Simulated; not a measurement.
Computed with an electronic-structure code on PBE0-D4/def2-TZVP structures; ΔE is electronic, products minus reactants. CCSD(T)/CBS adds triple-zeta CCSD(T) − MP2 to the extrapolated MP2 energy (def2 sets, frozen cores). Functionals use def2-TZVPP. B3LYP here is the variant with VWN-RPA as its local correlation; programs differ in this. Each species was taken in one conformer, which may not be the lowest.

Reaction (ligand exchange at the Si–C bond): `CC(C)(C)C[Si](C)(F)F` + ethanol → `CCO[Si](C)(F)F` + `CC(C)(C)C`

`CC(C)(C)C[Si](C)(F)F`:

Z-matrix (Å, degrees):
```
C
C 1 1.528
H 1 1.094 2 111.1
H 1 1.094 2 111.1 3 120.2
H 1 1.094 2 110.8 3 -119.9
C 2 1.527 1 108.9 3 60.1
C 2 1.527 1 108.9 3 179.6
C 2 1.540 1 108.2 3 -60.2
H 6 1.093 2 110.3 1 57.3
H 6 1.092 2 111.9 1 177.4
H 6 1.094 2 111.1 1 -62.1
H 7 1.094 2 111.1 1 61.9
H 7 1.092 2 111.9 1 -177.6
H 7 1.093 2 110.2 1 -57.5
Si 8 1.855 2 121.8 1 179.5
H 8 1.099 2 109.0 1 56.6
H 8 1.099 2 109.0 1 -57.4
C 15 1.847 8 113.0 2 179.4
F 15 1.598 8 111.0 2 57.7
F 15 1.598 8 110.9 2 -58.9
H 18 1.093 15 111.0 8 60.2
H 18 1.092 15 111.0 8 -60.2
H 18 1.093 15 110.3 8 180.0
```

`CCO`:

Z-matrix (Å, degrees):
```
C
C 1 1.513
H 1 1.092 2 110.6
H 1 1.093 2 110.8 3 120.4
H 1 1.095 2 111.1 3 -120.1
O 2 1.413 1 112.9 3 56.8
H 2 1.099 1 110.2 3 -178.8
H 2 1.093 1 110.3 3 -60.9
H 6 0.961 2 108.2 1 58.8
```

`CCO[Si](C)(F)F`:

```xyz
15

C     1.491   -0.929   -1.596
C     1.314   -0.950   -0.097
O    -0.010   -0.588    0.276
Si   -0.563    0.891    0.605
C    -2.304    0.809    1.169
F     0.369    1.578    1.698
F    -0.429    1.834   -0.671
H     0.773   -1.597   -2.076
H     1.344    0.078   -1.994
H     2.499   -1.259   -1.859
H     1.483   -1.956    0.296
H     2.036   -0.285    0.390
H    -2.685    1.810    1.383
H    -2.933    0.357    0.400
H    -2.385    0.207    2.076
```

`CC(C)(C)C`:

Cartesian coordinates in Å:
```
C -0.016 -1.315 -0.774
C 0.000 0.000 0.000
C 0.054 1.167 -0.982
C 1.226 0.041 0.908
C -1.264 0.107 0.848
H -0.886 -1.372 -1.435
H 0.881 -1.419 -1.391
H -0.056 -2.171 -0.094
H 0.068 2.125 -0.453
H -0.815 1.163 -1.646
H 0.952 1.115 -1.604
H 1.263 0.975 1.476
H 2.149 -0.033 0.325
H 1.214 -0.786 1.623
H -1.280 1.042 1.414
H -1.329 -0.719 1.562
H -2.161 0.079 0.222
```

| level | ΔE (kcal/mol) | difference from CCSD(T)/CBS |
| --- | --- | --- |
| PBE-D4 | -27.3 | 3.2 |
| r2SCAN-D4 | -30.6 | -0.1 |
| PBE0-D4 | -28.6 | 1.9 |
| B3LYP-D4 | -30.8 | -0.3 |
| ωB97X-V | -30.1 | 0.4 |
| ωB97M-V | -30.0 | 0.5 |
| B2PLYP | -32.2 | -1.7 |
| PBE | -28.4 | 2.1 |
| r2SCAN | -31.0 | -0.5 |
| PBE0 | -29.6 | 0.9 |
| B3LYP | -32.5 | -2.0 |
| HF/def2-TZVPP | -36.8 | -6.3 |
| MP2/def2-TZVPP | -30.8 | -0.3 |
| SCS-MP2/def2-TZVPP | -31.8 | -1.3 |
| CCSD/def2-TZVPP | -31.5 | -1.0 |
| CCSD(T)/def2-TZVPP | -30.6 | -0.1 |
| HF/def2-QZVPP | -37.2 | -6.7 |
| MP2/def2-QZVPP | -30.9 | -0.4 |
| SCS-MP2/def2-QZVPP | -31.9 | -1.4 |
| HF/CBS(def2) | -37.2 | -6.7 |
| MP2/CBS(def2) | -30.7 | -0.2 |
| CCSD/CBS(def2) | -31.4 | -0.9 |
| CCSD(T)/CBS | -30.5 | 0 |

Largest T1 diagnostic among the species: 0.011.

From PBE to PBE0 (25 % exact exchange), in def2-TZVPP and without D4, ΔE moves by −1.2 kcal/mol. The D4 term adds +1.7 kcal/mol with B3LYP and +1.1 kcal/mol with PBE0; it sums over pairs of atoms, weighted by their polarisabilities, and B3LYP, whose exchange is more repulsive, gets the larger term. In def2-TZVPP, CCSD(T) changes the Hartree–Fock value by +6.2 kcal/mol (the triples alone add +0.9 kcal/mol) and MP2 changes it by +5.9 kcal/mol.

CCSD(T)/CBS has its own doubt, a few kJ/mol and more with outer-core shells, so smaller differences from it don't rank the levels.

Wall-clock times of runs on species here (9 to 23 atoms): PBE-D4/def2-TZVPP single point (4 runs), 2.1 to 15 s each on 2 to 6 threads, plus one NVIDIA H100 GPU for 3 of the runs; B3LYP-D4/def2-TZVPP single point (4 runs), 2.5 to 22 s each on 2 to 6 threads, plus one NVIDIA H100 GPU for 3 of the runs; wB97X-V/def2-TZVPP single point (4 runs), 2.5 to 15 s each on 2 to 6 threads, plus one NVIDIA H100 GPU for 3 of the runs; B97M-V/def2-TZVPP single point (3 runs), 5.5 to 17 s each on 2 to 6 threads, plus one NVIDIA H100 GPU for 2 of the runs; PBE0-D4/def2-TZVP relaxation (4 runs), 14 to 31 s each on 2 to 6 threads, plus one NVIDIA H100 GPU for 3 of the runs; PBE0-D4/def2-TZVP vibrational analysis, 63 s on 2 threads. The processor was AMD EPYC 7R13 (where recorded). Some hosts and some GPUs were shared, so the times are rough. The program was a development build.
